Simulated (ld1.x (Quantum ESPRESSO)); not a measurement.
# fermium (Fm), RRKJ: configuration errors across variants

| Item | Value |
| --- | --- |
| Element | fermium |
| Generator | ld1.x (Quantum ESPRESSO) 7.5 |
| Type | norm-conserving RRKJ (Kleinman–Bylander form) |
| Functional | LDA (PZ) |
| Relativity | scalar-relativistic |
| Frozen core | [Xe] 4f14 5d10 |
| Valence charge | 22 |
| Reference configuration | 5f12 6s2 6p6 6d0 7s2 7p0 |
| Partial waves | 6p (bound): rc 2.00 bohr; 6d (bound, empty): rc 2.45 bohr; 5f (bound): rc 1.45 bohr; 6s (bound): rc 1.90 bohr |
| Local potential | the s channel |
| Core correction | none |
| rho0 | 0.02 |

Occupied shells without a wave of their own: 7s. They enter only through the test configuration that unscreens the potential.

All-electron excitation energies from the reference (eV): (1) 5f12 6s2 6p6 6d0 7s1 7p0 7.012; (2) 5f12 6s2 6p6 6d0 7s0 7p0 19.910; (3) 5f11 6s2 6p6 6d0 7s0 7p0 47.338; (4) 5f10 6s2 6p6 6d0 7s0 7p0 90.715; (5) 5f12 6s2 6p6 6d0 7s1.5 7p0 2.801; (6) 5f12 6s2 6p6 6d0.5 7s1.5 7p0 1.791; (7) 5f12 6s2 6p6 6d1 7s1 7p0 3.582; (8) 5f12 6s2 6p6 6d0 7s2 7p0 spin -0.514; (9) 5f12 6s2 6p6 6d0 7s1 7p0 spin 6.278.

Spin tests fill each open shell by Hund’s rule, majority spin first.

For the base: The 7s level has no wave, so the channel is fitted at the deeper level alone: the likely source of the large errors.

2 further variants failed, have other tests or too few solved ones, and are left out.

The file “base” misses its own reference levels by 1.0 eV. The file “wave 6p (bound): rc 2.00 bohr becomes 6p (bound): rc 1.80 bohr” misses its own reference levels by 1.0 eV. The file “wave 6p (bound): rc 2.00 bohr becomes 6p (bound): rc 1.98 bohr” misses its own reference levels by 1.0 eV. The file “wave 6p (bound): rc 2.00 bohr becomes 6p (bound): rc 2.54 bohr” misses its own reference levels by 1.0 eV. The file “wave 6p (bound): rc 2.00 bohr becomes 6p (bound): rc 2.70 bohr” misses its own reference levels by 1.0 eV. The file “wave 6p (bound): rc 2.00 bohr becomes 6p (bound): rc 3.02 bohr” misses its own reference levels by 1.0 eV.

Errors AE − PS in meV (a dash: test not solved or not reliable):

| change | (1) | (2) | (3) | (4) | (5) | (6) | (7) | (8) | (9) | bound ghosts |
| --- | --- | --- | --- | --- | --- | --- | --- | --- | --- | --- |
| base | -1394 | -3640 | -5481 | -7323 | -605 | -519 | -1044 | +435 | -883 | none |
| wave 6p (bound): rc 2.00 bohr becomes 6p (bound): rc 1.80 bohr | -1394 | -3640 | -5511 | -7451 | -605 | -519 | -1044 | +439 | -879 | none |
| wave 6p (bound): rc 2.00 bohr becomes 6p (bound): rc 1.98 bohr | -1394 | -3640 | -5481 | -7323 | -605 | -519 | -1044 | +435 | -883 | none |
| wave 6p (bound): rc 2.00 bohr becomes 6p (bound): rc 2.54 bohr | -1394 | -3639 | -5404 | -7016 | -605 | -519 | -1043 | +426 | -896 | none |
| wave 6p (bound): rc 2.00 bohr becomes 6p (bound): rc 2.70 bohr | -1394 | -3639 | -5395 | -6984 | -605 | -519 | -1043 | +425 | -898 | none |
| wave 6p (bound): rc 2.00 bohr becomes 6p (bound): rc 3.02 bohr | -1394 | -3640 | -5410 | -7032 | -605 | -519 | -1043 | +427 | -895 | none |

Q: Give the same row for: wave 6p (bound): rc 2.00 bohr becomes 6p (bound): rc 2.32 bohr.

A: -1394, -3639, -5424, -7096, -605, -519, -1043, +429, -893; bound ghosts: none.

Time and hardware: 7 timed runs behind this took 2.4 to 3.6 s of wall time each (median 2.5 s), on one thread (processor not recorded).
